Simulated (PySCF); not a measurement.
A species of formula C2H14NPSi4 has this rotational fingerprint, computed with PBE0/pcSseg-1 in PySCF (dipole) on a GFN2-xTB geometry, gas phase:

```
Rotational constants : A = 1454, B = 465.2, C = 430.2 MHz
Dipole components    : |μa| = 2.45 D, |μb| = 0.51 D, |μc| = 1.22 D
Inertial defect      : -259.26 u·Å²
κ                    : -0.93
```

Question: Which structure is it? (One computed conformer of each.)
A. `[CH3:1][CH2:2][Si@:3]1([NH2:4])[SiH2:5][Si@H:6]([PH2:7])[SiH2:8]1` with C1–C2–Si3–N4 75°, C2–Si3–N4–H -40° and 178°, Si5–Si6–P7–H -48° and 44°, C2–Si3–Si5–Si6 -113°, Si3–Si5–Si6–P7 107°, Si5–Si6–Si8–Si3 6°, C2–Si3–Si8–Si6 109°
B. `[CH3:1][CH2:2][Si@:3]1([NH2:4])[SiH2:5][Si@@H:6]([PH2:7])[SiH2:8]1` with C1–C2–Si3–N4 77°, C2–Si3–N4–H 180° and -37°, Si5–Si6–P7–H -42° and 50°
C. `[CH3:1][Si@@H:2]1[SiH2:3][Si@H:4]([CH3:5])[Si@@:6]1([NH2:7])[PH2:8]` with Si4–Si6–N7–H -59° and 155°, Si4–Si6–P8–H -31° and 61°, C1–Si2–Si3–Si4 -101°, Si2–Si3–Si4–C5 102°, Si3–Si4–Si6–N7 135°, C1–Si2–Si6–Si4 102°
D. `[CH3:1][NH:2][Si@@:3]1([PH2:4])[CH2:5][SiH2:6][SiH2:7][SiH2:8]1` with C1–N2–Si3–P4 -175°, N2–Si3–P4–H -88° and 179°, N2–Si3–C5–Si6 158°, Si3–C5–Si6–Si7 -38°, C5–Si6–Si7–Si8 22°, Si6–Si7–Si8–Si3 -4°
E. `[CH3:1][N:2]1[CH2:3][Si:4]([SiH3:5])([SiH3:6])[Si@H:7]1[PH2:8]` with Si4–Si7–P8–H -81° and 11°, C1–N2–C3–Si4 -179°, N2–C3–Si4–Si5 126°, C3–Si4–Si7–P8 -113°, C1–N2–Si7–Si4 174°
F. `[CH3:1][Si@@H:2]1[SiH2:3][NH:4][CH2:5][SiH2:6][Si@@H:7]1[PH2:8]` with Si6–Si7–P8–H -168° and -75°, C1–Si2–Si3–N4 -96°, Si2–Si3–N4–C5 -59°, Si3–N4–C5–Si6 88°, N4–C5–Si6–Si7 -65°

Answer: B. It is CC[Si@]1(N)[SiH2][Si@@H](P)[SiH2]1, a near-prolate asymmetric top, point group C1. The candidates at the same level (rigid rotor, commonest isotopes):

| SMILES | A (MHz) | B (MHz) | C (MHz) | μa (D) | μb (D) | μc (D) | Δ (u·Å²) | point group | rotor |
| --- | --- | --- | --- | --- | --- | --- | --- | --- | --- |
| CN1C[Si]([SiH3])([SiH3])[Si@H]1P | 983.3 | 518.2 | 465.7 | 0.52 | 0.18 | 0.52 | -403.97 | C1 | asymmetric top |
| CC[Si@]1(N)[SiH2][Si@H](P)[SiH2]1 | 1195 | 505.7 | 465.6 | 2.75 | 0.37 | 0.70 | -336.71 | C1 | asymmetric top |
| CN[Si@@]1(P)C[SiH2][SiH2][SiH2]1 | 993.2 | 601.6 | 531.8 | 0.61 | 0.90 | 0.91 | -398.55 | C1 | asymmetric top |
| CC[Si@]1(N)[SiH2][Si@@H](P)[SiH2]1 | 1454 | 465.2 | 430.2 | 2.45 | 0.51 | 1.22 | -259.26 | C1 | near-prolate asymmetric top |
| C[Si@@H]1[SiH2][Si@H](C)[Si@@]1(N)P | 887.7 | 656.0 | 548.3 | 0.24 | 0.13 | 1.81 | -417.90 | C1 | asymmetric top |
| C[Si@@H]1[SiH2]NC[SiH2][Si@@H]1P | 1025 | 659.5 | 445.7 | 0.68 | 0.76 | 0.90 | -125.50 | C1 | asymmetric top |

`CC[Si@]1(N)[SiH2][Si@H](P)[SiH2]1` has A 18 % too low; `C[Si@@H]1[SiH2][Si@H](C)[Si@@]1(N)P` has B 41 % too high; `CN[Si@@]1(P)C[SiH2][SiH2][SiH2]1` has A 32 % too low; `CN1C[Si]([SiH3])([SiH3])[Si@H]1P` has A 32 % too low; `C[Si@@H]1[SiH2]NC[SiH2][Si@@H]1P` has B 42 % too high. No structure here is proved a minimum.

Cost: 6 timed runs behind this (PBE0/pcSseg-1 NMR shielding; inputs of 22 atoms) took 68 s to 2.2 min of wall time each (median 92 s), on one thread of Arm Neoverse N1 or Arm Neoverse V1. The hosts were shared with other jobs, which can slow a run.
